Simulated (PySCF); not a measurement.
PySCF input file for C2H7ClSi2, SMILES Cl[Si@@H]1CC[SiH2]1, PBE/def2-TZVP. Geometry: PBE0-D3(BJ)/def2-SVP. The structure was generated by enumeration; whether it is a known compound was not checked.

```python
import numpy as np
from pyscf import gto, scf, dft, lo
from pyscf.data import radii
from pyscf.prop.polarizability import rks as pol

mol = gto.M(
    atom='''
    Cl    2.29302193    0.00152967   -0.52500837
    Si    0.48484942   -0.11088612    0.48914730
    C    -0.75431434   -1.42919921   -0.10114852
    C    -2.04879167   -0.64424558    0.23963080
    Si   -1.40853212    1.15012200   -0.01326042
    H     0.80030939   -0.23291151    1.94437476
    H    -0.69065122   -2.43774178    0.33631879
    H    -0.64473895   -1.53274568   -1.19406360
    H    -2.92879627   -0.94645394   -0.34973377
    H    -2.31162865   -0.77302580    1.30345192
    H    -1.47225756    1.55645036   -1.45092284
    H    -1.98341586    2.23179038    0.84240694
    ''',
    basis='def2-TZVP',
    charge=0,
    spin=0,
    max_memory=1600,
    verbose=4,
)
mf = dft.RKS(mol, xc='pbe').density_fit(auxbasis='def2-universal-jkfit')
mf.grids.level = 3
mf.conv_tol = 1e-10
mf.max_cycle = 100
mf.kernel()
mf.analyze()

# [left out here: the lines that compute and print the populations, bond orders and multipoles]
```

Log of the run:

```
PySCF version 2.14.0

[INPUT] verbose = 4
[INPUT] num. atoms = 12
[INPUT] num. electrons = 64
[INPUT] charge = 0
[INPUT] spin (= nelec alpha-beta = 2S) = 0
[INPUT] symmetry False subgroup None
[INPUT] Mole.unit = angstrom
[INPUT] Symbol           X                Y                Z      unit          X                Y                Z       unit  Magmom
[INPUT]  1 Cl     2.293021930000   0.001529670000  -0.525008370000 AA    4.333183445322   0.002890657361  -0.992122032404 Bohr   0.0
[INPUT]  2 Si     0.484849420000  -0.110886120000   0.489147300000 AA    0.916232615454  -0.209544397816   0.924354431570 Bohr   0.0
[INPUT]  3 C     -0.754314340000  -1.429199210000  -0.101148520000 AA   -1.425447514432  -2.700795084345  -0.191143000705 Bohr   0.0
[INPUT]  4 C     -2.048791670000  -0.644245580000   0.239630800000 AA   -3.871655142590  -1.217447703162   0.452836583010 Bohr   0.0
[INPUT]  5 Si    -1.408532120000   1.150122000000  -0.013260420000 AA   -2.661739944453   2.173415589837  -0.025058562097 Bohr   0.0
[INPUT]  6 H      0.800309390000  -0.232911510000   1.944374760000 AA    1.512365562018  -0.440138965159   3.674335779917 Bohr   0.0
[INPUT]  7 H     -0.690651220000  -2.437741780000   0.336318790000 AA   -1.305141653397  -4.606664326610   0.635550403645 Bohr   0.0
[INPUT]  8 H     -0.644738950000  -1.532745680000  -1.194063600000 AA   -1.218380037340  -2.896469553810  -2.256453179312 Bohr   0.0
[INPUT]  9 H     -2.928796270000  -0.946453940000  -0.349733770000 AA   -5.534622824948  -1.788538736116  -0.660901041812 Bohr   0.0
[INPUT] 10 H     -2.311628650000  -0.773025800000   1.303451920000 AA   -4.368345050198  -1.460807049223   2.463167145338 Bohr   0.0
[INPUT] 11 H     -1.472257560000   1.556450360000  -1.450922840000 AA   -2.782163573220   2.941264906881  -2.741846795476 Bohr   0.0
[INPUT] 12 H     -1.983415860000   2.231790380000   0.842406940000 AA   -3.748112766519   4.217472585639   1.591918402033 Bohr   0.0

nuclear repulsion = 342.529603959606
number of shells = 89
number of NR pGTOs = 337
number of NR cGTOs = 215
basis = def2-TZVP
ecp = {}


[settings echo left out]
init E= -1119.24511515658
  HOMO = -0.279355670884282  LUMO = -0.0794576799897265  gap/eV = 5.43950
cycle= 1 E= -1119.02532430965  delta_E= 0.22  |g|= 0.551  |ddm|= 2.64
  HOMO = -0.180033501811184  LUMO = -0.022951976440313  gap/eV = 4.27441
cycle= 2 E= -1118.83188119411  delta_E= 0.193  |g|= 0.981  |ddm|=  1.4
  HOMO = -0.229151478920799  LUMO = -0.0404448626554552  gap/eV = 5.13497
cycle= 3 E= -1119.09879818377  delta_E= -0.267  |g|= 0.123  |ddm|= 0.999
  HOMO = -0.234038553512974  LUMO = -0.0423806977852677  gap/eV = 5.21528
cycle= 4 E= -1119.10284099094  delta_E= -0.00404  |g|= 0.0529  |ddm|= 0.187
  HOMO = -0.235593911104801  LUMO = -0.0438610031466185  gap/eV = 5.21732
cycle= 5 E= -1119.10345363679  delta_E= -0.000613  |g|= 0.0137  |ddm|= 0.0619
  HOMO = -0.234385229143949  LUMO = -0.0427240695836769  gap/eV = 5.21537
cycle= 6 E= -1119.10350605561  delta_E= -5.24e-05  |g|= 0.00475  |ddm|= 0.0171
  HOMO = -0.23473750084058  LUMO = -0.0430694679909021  gap/eV = 5.21555
cycle= 7 E= -1119.1035124094  delta_E= -6.35e-06  |g|= 0.00084  |ddm|= 0.00457
  HOMO = -0.234681481623183  LUMO = -0.0430135121545058  gap/eV = 5.21555
cycle= 8 E= -1119.10351263746  delta_E= -2.28e-07  |g|= 0.000273  |ddm|= 0.00152
  HOMO = -0.234684755234912  LUMO = -0.0430189479021092  gap/eV = 5.21549
cycle= 9 E= -1119.10351266014  delta_E= -2.27e-08  |g|= 7.81e-05  |ddm|= 0.000363
  HOMO = -0.234689945368291  LUMO = -0.0430233376707332  gap/eV = 5.21551
cycle= 10 E= -1119.10351266163  delta_E= -1.49e-09  |g|= 3.07e-05  |ddm|= 7.88e-05
  HOMO = -0.234689580381754  LUMO = -0.0430228272774794  gap/eV = 5.21552
cycle= 11 E= -1119.10351266185  delta_E= -2.28e-10  |g|= 5.72e-06  |ddm|= 2.56e-05
  HOMO = -0.234689162213495  LUMO = -0.0430225509477754  gap/eV = 5.21551
cycle= 12 E= -1119.10351266186  delta_E= -9.32e-12  |g|= 1.38e-06  |ddm|= 6.53e-06
  HOMO = -0.234689296171034  LUMO = -0.0430226143264016  gap/eV = 5.21552
Extra cycle  E= -1119.10351266186  delta_E= -1.59e-12  |g|= 1.86e-06  |ddm|= 2.88e-06
converged SCF energy = -1119.10351266186
**** SCF Summaries ****
Total Energy =                       -1119.103512661864670
Nuclear Repulsion Energy =             342.529603959606163
One-electron Energy =                -2227.617068065907461
Two-electron Energy =                  765.983951444436684
Two-electron Coulomb Energy =          848.968552535900812
DFT Exchange-Correlation Energy =      -82.984601091464100
HOMO-LUMO gap [eV] =                     5.215516066846821
**** MO energy ****
MO #1   energy= -100.650206606246  occ= 2
MO #2   energy= -65.4261700115278  occ= 2
MO #3   energy= -65.397913396578   occ= 2
MO #4   energy= -9.89476155927767  occ= 2
MO #5   energy= -9.89151005111174  occ= 2
MO #6   energy= -9.16535663694794  occ= 2
MO #7   energy= -6.98577994741814  occ= 2
MO #8   energy= -6.97995072339212  occ= 2
[...]
pop of  1 Si 3pz          0.80239
pop of  1 Si 4px          0.01090
pop of  1 Si 4py          0.00570
pop of  1 Si 4pz          0.00835
pop of  1 Si 5px          0.00045
pop of  1 Si 5py          0.00044
pop of  1 Si 5pz          0.00045
pop of  1 Si 6px          0.00007
pop of  1 Si 6py          0.00008
pop of  1 Si 6pz          0.00008
pop of  1 Si 3dxy         0.01211
pop of  1 Si 3dyz         0.00327
pop of  1 Si 3dz^2        0.01005
pop of  1 Si 3dxz         0.00626
pop of  1 Si 3dx2-y2      0.00591
pop of  1 Si 4dxy         0.00192
pop of  1 Si 4dyz         0.00040
pop of  1 Si 4dz^2        0.00270
pop of  1 Si 4dxz         0.00219
pop of  1 Si 4dx2-y2      0.00185
pop of  1 Si 4f-3         0.00086
pop of  1 Si 4f-2         0.00026
pop of  1 Si 4f-1         0.00008
pop of  1 Si 4f+0         0.00114
pop of  1 Si 4f+1         0.00089
pop of  1 Si 4f+2         0.00058
pop of  1 Si 4f+3         0.00094
pop of  2 C 1s            1.99985
pop of  2 C 2s            1.06871
pop of  2 C 3s            0.00162
pop of  2 C 4s            0.00212
pop of  2 C 5s            0.00020
pop of  2 C 2px           1.08631
pop of  2 C 2py           1.12472
pop of  2 C 2pz           1.13754
pop of  2 C 3px           0.00152
pop of  2 C 3py           0.00242
pop of  2 C 3pz           0.00176
pop of  2 C 4px           0.00057
pop of  2 C 4py           0.00054
pop of  2 C 4pz           0.00039
pop of  2 C 3dxy          0.00113
pop of  2 C 3dyz          0.00088
pop of  2 C 3dz^2         0.00109
pop of  2 C 3dxz          0.00048
pop of  2 C 3dx2-y2       0.00087
pop of  2 C 4dxy          0.00010
pop of  2 C 4dyz          0.00039
pop of  2 C 4dz^2         0.00041
pop of  2 C 4dxz          0.00013
pop of  2 C 4dx2-y2       0.00047
pop of  2 C 4f-3          0.00054
pop of  2 C 4f-2          0.00005
pop of  2 C 4f-1          0.00011
pop of  2 C 4f+0          0.00087
pop of  2 C 4f+1          0.00004
pop of  2 C 4f+2          0.00009
pop of  2 C 4f+3          0.00011
pop of  3 C 1s            1.99985
pop of  3 C 2s            1.06173
pop of  3 C 3s            0.00143
pop of  3 C 4s            0.00175
pop of  3 C 5s            0.00015
pop of  3 C 2px           1.05437
pop of  3 C 2py           1.15449
pop of  3 C 2pz           1.12975
pop of  3 C 3px           0.00196
pop of  3 C 3py           0.00174
pop of  3 C 3pz           0.00140
pop of  3 C 4px           0.00040
pop of  3 C 4py           0.00040
pop of  3 C 4pz           0.00040
pop of  3 C 3dxy          0.00072
pop of  3 C 3dyz          0.00016
pop of  3 C 3dz^2         0.00146
pop of  3 C 3dxz          0.00049
pop of  3 C 3dx2-y2       0.00110
pop of  3 C 4dxy          0.00035
pop of  3 C 4dyz          0.00025
pop of  3 C 4dz^2         0.00028
pop of  3 C 4dxz          0.00036
pop of  3 C 4dx2-y2       0.00016
pop of  3 C 4f-3          0.00037
pop of  3 C 4f-2          0.00006
pop of  3 C 4f-1          0.00009
pop of  3 C 4f+0          0.00057
pop of  3 C 4f+1          0.00035
pop of  3 C 4f+2          0.00008
pop of  3 C 4f+3          0.00017
pop of  4 Si 1s           1.99998
pop of  4 Si 2s           1.99956
pop of  4 Si 3s           1.13467
pop of  4 Si 4s           0.00291
pop of  4 Si 5s           0.00030
pop of  4 Si 2px          1.99978
pop of  4 Si 2py          1.99978
pop of  4 Si 2pz          1.99978
pop of  4 Si 3px          0.86422
pop of  4 Si 3py          0.77153
pop of  4 Si 3pz          0.87424
pop of  4 Si 4px          0.00487
pop of  4 Si 4py          0.00653
pop of  4 Si 4pz          0.00642
pop of  4 Si 5px          0.00034
pop of  4 Si 5py          0.00053
pop of  4 Si 5pz          0.00041
pop of  4 Si 6px          0.00005
pop of  4 Si 6py          0.00010
pop of  4 Si 6pz          0.00007
pop of  4 Si 3dxy         0.00524
pop of  4 Si 3dyz         0.00449
pop of  4 Si 3dz^2        0.00660
pop of  4 Si 3dxz         0.00210
pop of  4 Si 3dx2-y2      0.00649
pop of  4 Si 4dxy         0.00141
pop of  4 Si 4dyz         0.00215
pop of  4 Si 4dz^2        0.00149
pop of  4 Si 4dxz         0.00063
pop of  4 Si 4dx2-y2      0.00080
pop of  4 Si 4f-3         0.00020
pop of  4 Si 4f-2         0.00033
pop of  4 Si 4f-1         0.00072
pop of  4 Si 4f+0         0.00063
pop of  4 Si 4f+1         0.00013
pop of  4 Si 4f+2         0.00005
pop of  4 Si 4f+3         0.00056
pop of  5 H 1s            1.06774
pop of  5 H 2s            0.00369
pop of  5 H 3s            0.00084
pop of  5 H 2px           0.00040
pop of  5 H 2py           0.00007
pop of  5 H 2pz           0.00293
pop of  6 H 1s            0.86656
pop of  6 H 2s            0.00373
pop of  6 H 3s            0.00249
pop of  6 H 2px           0.00016
pop of  6 H 2py           0.00043
pop of  6 H 2pz           0.00018
pop of  7 H 1s            0.86434
pop of  7 H 2s            0.00389
pop of  7 H 3s            0.00250
pop of  7 H 2px           0.00016
pop of  7 H 2py           0.00015
pop of  7 H 2pz           0.00054
pop of  8 H 1s            0.86508
pop of  8 H 2s            0.00364
pop of  8 H 3s            0.00249
pop of  8 H 2px           0.00034
pop of  8 H 2py           0.00022
pop of  8 H 2pz           0.00024
pop of  9 H 1s            0.86904
pop of  9 H 2s            0.00355
pop of  9 H 3s            0.00241
pop of  9 H 2px           0.00016
pop of  9 H 2py           0.00022
pop of  9 H 2pz           0.00048
pop of  10 H 1s           1.05626
pop of  10 H 2s           0.00321
pop of  10 H 3s           0.00044
pop of  10 H 2px          0.00004
pop of  10 H 2py          0.00022
pop of  10 H 2pz          0.00268
pop of  11 H 1s           1.05674
pop of  11 H 2s           0.00330
pop of  11 H 3s           0.00044
pop of  11 H 2px          0.00044
pop of  11 H 2py          0.00151
pop of  11 H 2pz          0.00100
 [note: PySCF takes these on meta-Lowdin orbitals]
 ** Mulliken atomic charges  **
charge of    0Cl =     -0.28015
charge of    1Si =      0.52802
charge of    2C =     -0.43604
charge of    3C =     -0.41684
charge of    4Si =      0.29994
charge of    5H =     -0.07567
charge of    6H =      0.12645
charge of    7H =      0.12844
charge of    8H =      0.12798
charge of    9H =      0.12414
charge of   10H =     -0.06284
charge of   11H =     -0.06343
Dipole moment(X, Y, Z, Debye): -1.74080, -0.61726,  0.42492
Mulliken charges [-0.2298  0.2798 -0.2802 -0.2949  0.0701 -0.0177  0.1231  0.125   0.1259
  0.1257 -0.0101 -0.017 ] spin [0. 0. 0. 0. 0. 0. 0. 0. 0. 0. 0. 0.]
lowdin charges [ 0.2052 -0.1079 -0.3852 -0.3886  0.19   -0.0246  0.1316  0.1492  0.1327
  0.1458 -0.0189 -0.0293] spin [0. 0. 0. 0. 0. 0. 0. 0. 0. 0. 0. 0.]
meta_lowdin charges [-0.2801  0.528  -0.436  -0.4168  0.2999 -0.0757  0.1265  0.1284  0.128
  0.1241 -0.0628 -0.0634] spin [0. 0. 0. 0. 0. 0. 0. 0. 0. 0. 0. 0.]
IAO charges [-0.2982  0.6246 -0.5423 -0.5221  0.3974 -0.1027  0.1551  0.157   0.1564
  0.1524 -0.0884 -0.0891] spin [0. 0. 0. 0. 0. 0. 0. 0. 0. 0. 0. 0.]
bond order Cl1-Si2: Mayer 1.139, Wiberg (Lowdin) 1.826
bond order Si2-C3: Mayer 0.969, Wiberg (Lowdin) 1.113
bond order Si2-C4: Mayer 0.040, Wiberg (Lowdin) 0.310
bond order C3-C4: Mayer 0.959, Wiberg (Lowdin) 1.236
bond order Si2-Si5: Mayer 0.957, Wiberg (Lowdin) 1.055
bond order C3-Si5: Mayer 0.021, Wiberg (Lowdin) 0.283
bond order C4-Si5: Mayer 0.974, Wiberg (Lowdin) 1.114
bond order Si2-H6: Mayer 0.896, Wiberg (Lowdin) 0.905
bond order C3-H7: Mayer 0.928, Wiberg (Lowdin) 0.867
bond order C3-H8: Mayer 0.932, Wiberg (Lowdin) 0.842
bond order C4-H9: Mayer 0.926, Wiberg (Lowdin) 0.865
bond order C4-H10: Mayer 0.938, Wiberg (Lowdin) 0.848
bond order Si5-H11: Mayer 0.927, Wiberg (Lowdin) 0.924
bond order Si5-H12: Mayer 0.928, Wiberg (Lowdin) 0.941
dipole / D [-1.7408 -0.6173  0.4249] traceless quadrupole (Buckingham) / D A [[-2.057   1.3174  0.4353]
 [ 1.3174  1.1696  0.0584]
 [ 0.4353  0.0584  0.8873]]
ESP charges [-0.1315  0.0666 -0.1741 -0.2826  0.1656  0.0016  0.0902  0.1108  0.1036
  0.1307 -0.0332 -0.0478]
Isotropic polarizability 92.0439742242
Polarizability anisotropy 27.4065159223
 [note: in bohr^3, from the diagonal elements of the tensor only; the off-diagonal elements are not zero in this frame, so the rotation-invariant anisotropy is larger]
```

Self-consistency was reached.
